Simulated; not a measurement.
Geometry (Å), basis def2-TZVPD:
```xyz
3

F     -1.18053    -0.44662     0.00013
S      0.00108     0.50509    -0.00997
F      1.17861    -0.45132     0.01760
```

Output of a run of the program:

```
Functional definition: B2PLYP
integrals: 0.11 GiB planned
799 factors; integrals over basis functions are off by at most 7.7e-4 eV
mean field: 0.57 GiB planned
mean field evaluation 1: about -16240.8315 eV, gradient 5.3e1 eV
mean field evaluation 2: about -16240.9396 eV, gradient 5.3e1 eV
mean field evaluation 4: about -16248.6349 eV, gradient 2.9e0 eV
mean field evaluation 8: about -16248.7023 eV, gradient 2.6e-1 eV
mean field evaluation 16: about -16248.7032 eV, gradient 3.3e-4 eV
mean field -16248.70322786 eV, -597.1288298573 hartree, gradient 1.7e-6 eV, S^2 0.761133; 0 other end points of the search recorded, 0 dependent functions left out
7 core orbitals not correlated
reference -16248.70334503 eV, -597.1288341633 hartree; 10, 9 occupied and 109, 110 virtual orbitals, 799 factors
second order -21.33656350 eV of doubles, -0.00000000 eV of singles
Total energy: -16254.46421718 eV, -597.3405423098 hartree
```

### Question
Write an input that produces this run.

### Answer
One answer among several that fit: 
Input:
```yaml
crystal:
  periodic: [false, false, false]
  atoms:
    - {symbol: F, position_ang: [-1.18052945, -0.44662393, 0.00012778]}
    - {symbol: S, position_ang: [0.00107893, 0.50509259, -0.00997059]}
    - {symbol: F, position_ang: [1.17861135, -0.45131845, 0.01759770]}
basis:
  gaussian:
    orbitals: def2-TZVPD
hamiltonian:
  xc: {name: B2PLYP}
total_charge: 1
magnetization: {spin_polarized: true, initial_magnetization: 1}
correlation: {electrons: outside_noble_gas}
```
